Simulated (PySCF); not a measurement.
## Electron correlation in C (carbon, neutral)

[He] 2s2 2p1 3s1, high-spin 3P determinant (an excited configuration). Calculation: PySCF 2.14, in dyall-acv3z (15s9p4d2f, 76 functions); the spin-free X2C one-electron Hamiltonian (Gaussian nucleus). Frozen: 1s2; 4 electrons correlated; the 19 highest virtual orbitals of each spin left out.

| level | correlation energy (mhartree) |
| --- | --- |
| CCSD | -85.17 |
| (T) | -2.13 |
| CCSD(T) | -87.30 |

Diagnostics: T1 = 0.016, D1 = 0.0408, largest double amplitude 0.126.

The outer electron is Rydberg-like, and this basis confines it to a smaller radius and binds it less than a complete one would.

Cost of the coupled-cluster step: roughly 6 core-seconds, for 4 correlated electrons.
